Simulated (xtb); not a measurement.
CBrF₃, charge +1, doublet, at the geometry of the source list (a state made from the parent by changing its charge; the spin is typed, not shown lowest); GFN2-xTB with ALPB(water) (xtb).

A correct input:

Here is a job for xtb.
```
$ xtb mol.xyz --gfn 2 --chrg 1 --uhf 1 --alpb water --json

# file mol.xyz
5

F     -0.58660000    -0.60490000    -1.07020000
C     -0.11260000     0.00460000    -0.00080000
F     -0.60050000    -0.58490000     1.07350000
F     -0.51680000     1.26010000    -0.01510000
Br     1.81660000    -0.07500000     0.01250000
```

It converges to -19.85255 Eh.

Edit:
```diff
-$ xtb mol.xyz --gfn 2 --chrg 1 --uhf 1 --alpb water --json
+$ xtb mol.xyz --gfn 2 --chrg 1 --uhf 1 --json
 # file mol.xyz
-5
+4
```

Q: What happens when this is run?

A: The first line of the XYZ file counts one atom too few, so the last atom, Br, is not read. The command has also lost `--alpb water`, so what is computed is closed-shell CF₃⁺ in the gas phase. The run ends without an error, but with the wrong result: -15.64735 Eh against -19.85255 Eh for the correct input (4.21 Eh). Signs: gap 3.39 eV in place of 6.52 eV; gradient norm 0.197 Eh/bohr in place of 0.085 Eh/bohr.

Edit:
```diff
-$ xtb mol.xyz --gfn 2 --chrg 1 --uhf 1 --alpb water --json
+$ xtb mol.xyz --gfn 2 --chrg 2 --uhf 1 --alpb water --json
```

Q: What does the program do after this edit?

A: The charge was typed as 2. The run ends without an error, but with the wrong result: -19.15999 Eh against -19.85255 Eh for the correct input (434.6 kcal/mol). Signs: gap 0.00 eV in place of 6.52 eV; gradient norm 0.109 Eh/bohr in place of 0.085 Eh/bohr.

Edit:
```diff
-C     -0.11260000     0.00460000    -0.00080000
+Cc    -0.11260000    0.00460000   -0.00080000
```

Q: What does the program do after this edit?

A: The element symbol of atom 2 was typed as Cc. The program stops before any SCF cycle: `-1- Error: Cannot map symbol to atomic number`.

Edit:
```diff
 # file mol.xyz
-5
+6
+C    -0.11260000    0.00460000   -0.00080000
```

Q: What does the program do after this edit?

A: The line of atom 2 was pasted twice. The program stops before any SCF cycle: `-1- Found *very* short distance of  0.000E+00 for C2-C3`.
